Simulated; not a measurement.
Results of a calculation; reference values are marked as such.
Q: Db IV, configuration [Rn] 5f14 7p2 (not the ground configuration). Code: a radial shooting solver on a logarithmic mesh with Libxc functionals. Model: scalar-relativistic Kohn-Sham, PBE, spin-polarised, spherical densities, point nucleus; open shells are filled with parallel spins first (spin-orbit coupling, left out, can overturn this in heavy ions). Some entries of the table are withheld. Estimate them.

| orbital | occ. | eigenvalue (eV) | r(max) (bohr) |
|---|---|---|---|
| 1s up | 1 | -162412.2 | 0.006166 |
| 1s down | 1 | -162412.2 | 0.006166 |
| 2s up | 1 | -32082.36 | 0.03864 |
| 2s down | 1 | -32082.35 | 0.03864 |
| 2p up | 3 | -25034.12 | 0.03476 |
| 2p down | 3 | -25034.10 | 0.03476 |
| 3s up | 1 | -8455.545 | 0.1108 |
| 3s down | 1 | -8455.534 | 0.1108 |
| 3p up | 3 | -6557.952 | 0.1176 |
| 3p down | 3 | -6557.940 | 0.1176 |
| 3d up | 5 | -5267.609 | 0.09690 |
| 3d down | 5 | -5267.598 | 0.09690 |
| 4s up | 1 | -2344.275 | 0.2457 |
| 4s down | 1 | -2344.257 | 0.2457 |
| 4p up | 3 | -1729.652 | 0.2703 |
| 4p down | 3 | -1729.634 | 0.2703 |
| 4d up | 5 | -1237.827 | 0.2728 |
| 4d down | 5 | -1237.807 | 0.2728 |
| 4f up | 7 | -756.8818 | 0.2316 |
| 4f down | 7 | -756.8630 | 0.2316 |
| 5s up | 1 | -588.7388 | 0.4951 |
| 5s down | 1 | -588.7023 | 0.4951 |
| 5p up | 3 | -389.0168 | 0.5605 |
| 5p down | 3 | -388.9850 | 0.5605 |
| 5d up | 5 | -216.2945 | 0.6210 |
| 5d down | 5 | -216.2523 | 0.6210 |
| 6s up | 1 | (1) | 1.018 |
| 6s down | 1 | (2) | 1.018 |
| 6p up | 3 | -71.0102 | 1.240 |
| 6p down | 3 | -70.7992 | 1.240 |
| 5f up | 7 | (3) | 0.7217 |
| 5f down | 7 | (4) | 0.7215 |
| 7p up | 2 | -23.2475 | 3.023 |

A: 
(1) 6s up eigenvalue (eV): -119.4623
(2) 6s down eigenvalue (eV): -119.3100
(3) 5f up eigenvalue (eV): -58.4856
(4) 5f down eigenvalue (eV): -58.3933

Time and hardware: the run behind this needed 0.58 s on one thread (processor not recorded).
